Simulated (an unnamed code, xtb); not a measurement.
One start relaxed at several levels (xtb for GFN2-xTB, else the unnamed code in def2-TZVP with def2 ECPs; correlated levels with the program's default frozen cores; the unnamed code runs unrestricted): PbH3, start shape: T-shaped.

```xyz
4

Pb     0.0246    -0.3433     0.3151
H      0.6014     0.8794     1.6020
H     -0.5522    -1.5659    -0.9719
H     -0.0739     1.0299    -0.9453
```
Charge 0, spin multiplicity 2.

The start has about C2v symmetry, which a relaxation tends to keep; saddle points are then followed down their imaginary modes, and whether a run stops on one can hang on numerical noise. Bonds are judged by distance (1.2 times the sum of covalent radii, 1.32 for bridging hydrogen, 1.5 where pieces are held stiffly; atoms across a flat four-ring of two O, N, S or halogen bridges, and doubly bridged s-block atoms, are not joined).

The multiplicity alone is fixed; the levels may sit in different spatial states.

```csv
level,first stationary point,lowering from it (kcal/mol),final structure,point group,Pb–H bonds (Å),lowest mode (cm⁻¹),"rough cost (core-s, shared machine)"
GFN2-xTB,minimum,0.0,"same bonds, pyramidal, angles summing to 312°",C3v,1.846 to 1.847,640,-
HF,"saddle of order 2, 827i, 456i cm⁻¹",33.0,"same bonds, pyramidal, angles summing to 328°",C3v,1.765,678,60
r2SCAN,"first-order saddle, 1078i cm⁻¹",30.3,"same bonds, pyramidal, angles summing to 326°",C3v,1.785,614,100
MP2,"first-order saddle, 437i cm⁻¹",32.1,"same bonds, pyramidal, angles summing to 328°",C3v,1.752,631,100
CCSD(T),"first-order saddle, 1101i cm⁻¹",33.0,___,C3v,___,___,1000
```

### Question
Estimate the withheld CCSD(T) entries.

### Answer

- CCSD(T), final structure: same bonds, pyramidal, angles summing to 327°
- CCSD(T), Pb–H bonds (Å): 1.774
- CCSD(T), lowest mode (cm⁻¹): 623

Spin–orbit coupling is left out, which matters for heavy atoms.
GFN2-xTB: The run left the plane of its flat start without a push: numerical noise or an electronic solution of lower symmetry broke it.
GFN2-xTB: This xTB method has no spin polarisation; the multiplicity only sets the occupations.
HF: At the end point <S²> = 0.76.
HF: At the first point: <S²> is 0.85 against 0.75 for a pure state.
r2SCAN: At the end point <S²> = 0.75.
MP2, CCSD(T): At the end point <S²> of the reference = 0.76.
CCSD(T): Frozen orbitals beyond the core potentials: 4.
